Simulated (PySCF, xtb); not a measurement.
ethenoxy(silyl)silane (C₂H₈OSi₂), SMILES C=CO[SiH2][SiH3].

GFN2-xTB (xtb 6.7.1) at its own geometry gives an orbital gap of 4.27 eV and a dipole moment of 0.43 D.

The structure is a stationary point at PBE0-D3(BJ)/def2-SVP. Other conformers were not sampled.

Question: What does PySCF with PBE/def2-TZVP give? (An estimate is asked for; the answer gives what the named calculation found.)

Answer: gap 4.52 eV (levels -5.82 and -1.29 eV), dipole 0.34 D.
